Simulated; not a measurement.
Correlation energies from several functionals, in hartree. Species: Mn+ [Ar] 3d5 4s1; Sc3+ [Ar]; Cn [Rn] 5f14 6d10 7s2; Lr+ [Rn] 5f14 7s2. Method: non-relativistic Kohn-Sham, PBE, spin-polarised, spherical densities, point nucleus; computed with a radial shooting solver on a logarithmic mesh with Libxc functionals. Every spin shell is full or empty, so the densities are truly spherical. Functionals are evaluated on that one density, not self-consistently.

functional	Mn+	Sc3+	Cn	Lr+
PW92	-1.9974	-1.5508	-12.205	-11.049
VWN5	-2.0075	-1.5581	-12.251	-11.092
Wigner	-1.1265	-0.95265	-6.0869	-5.5406
Chachiyo	-1.9588	-1.5250	-12.085	-10.939
PBE	-1.0140	-0.75398	-7.4206	-6.6561
PBEsol	-1.1696	-0.87436	-8.2425	-7.4078
P86	-1.1490	-0.86087	-8.2945	-7.4517
PW91	-1.1079	-0.82875	-7.9250	-7.1183
AM05	-1.8327	-1.4128	-11.581	-10.468
OP (B88)	-0.99918	-0.78428	-6.1745	-5.5963
revTPSS	-1.0333	-0.77363	-7.4677	-6.7017
r2SCAN	-1.0268	-0.74506	-7.4756	-6.7351
B95	-1.1975	-0.90609	-9.2860	-8.3367
Tao-Mo	-0.95511	-0.70002	-7.2921	-6.5381

Timing: 4 timed runs behind this needed 0.19 to 0.55 s of wall time each, on one thread (processor not recorded).
